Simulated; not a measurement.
Input (RPA@PBE/cc-pVTZ):

Input:
```yaml
crystal:
  periodic: [false, false, false]
  atoms:
    - {symbol: C, position_ang: [-0.56299300, 1.38644603, -0.51660770]}
    - {symbol: C, position_ang: [-0.48504420, -0.13439431, -0.36664732]}
    - {symbol: C, position_ang: [-1.80824548, -0.71694091, 0.13717742]}
    - {symbol: C, position_ang: [0.61756209, -0.55942780, 0.59405168]}
    - {symbol: N, position_ang: [1.97998675, -0.06380804, 0.12635268]}
    - {symbol: H, position_ang: [0.32966135, 1.82635501, -0.97301100]}
    - {symbol: H, position_ang: [-0.73283919, 1.86930903, 0.44884469]}
    - {symbol: H, position_ang: [-1.39342201, 1.65594307, -1.16772285]}
    - {symbol: H, position_ang: [-0.26947057, -0.57970501, -1.34555050]}
    - {symbol: H, position_ang: [-1.76196099, -1.80247197, 0.23393913]}
    - {symbol: H, position_ang: [-2.60912822, -0.47825748, -0.56107299]}
    - {symbol: H, position_ang: [-2.07657344, -0.29616646, 1.10842165]}
    - {symbol: H, position_ang: [0.70160890, -1.64184880, 0.67305083]}
    - {symbol: H, position_ang: [0.47197866, -0.13970364, 1.58920618]}
    - {symbol: H, position_ang: [2.20388213, -0.43825146, -0.79901412]}
    - {symbol: H, position_ang: [2.72669833, -0.33912769, 0.76786588]}
    - {symbol: H, position_ang: [1.98198146, 0.95648347, 0.05272971]}
basis:
  gaussian:
    orbitals: cc-pVTZ
hamiltonian:
  xc: pbe
total_charge: 1
magnetization: {spin_polarized: false}
correlation: {method: rpa, electrons: outside_noble_gas}
```

Output:

```
WARN dft: RAYON_NUM_THREADS=12 ignored (pool sized by the plan → 12); use --threads N
Functional definition: PBE
integrals: 1.07 GiB planned
1774 factors; integrals over basis functions are off by at most 1.1e-3 eV
0.43 GiB of the device are held for the grids
1.65 GiB of device memory are held for the factors and their scratch space
mean field: 2.48 GiB planned
mean field evaluation 1: about -5793.6997 eV, gradient 1.1e2 eV
mean field evaluation 2: about -5793.6903 eV, gradient 1.1e2 eV
mean field evaluation 4: about -5817.6686 eV, gradient 4.2e1 eV
mean field evaluation 8: about -5821.6400 eV, gradient 3.6e-1 eV
mean field evaluation 16: about -5821.6379 eV, gradient 4.2e-4 eV
mean field -5821.63789510 eV, -213.9412465970 hartree, gradient 4.7e-6 eV, S^2 0.000000; 0 other end points of the search recorded, 0 dependent functions left out
5 core orbitals not correlated
reference -5788.56492501 eV, -212.7258373640 hartree; 16, 16 occupied and 297, 297 virtual orbitals, 1774 factors
Total energy: -5830.85066983 eV, -214.2798098239 hartree
```
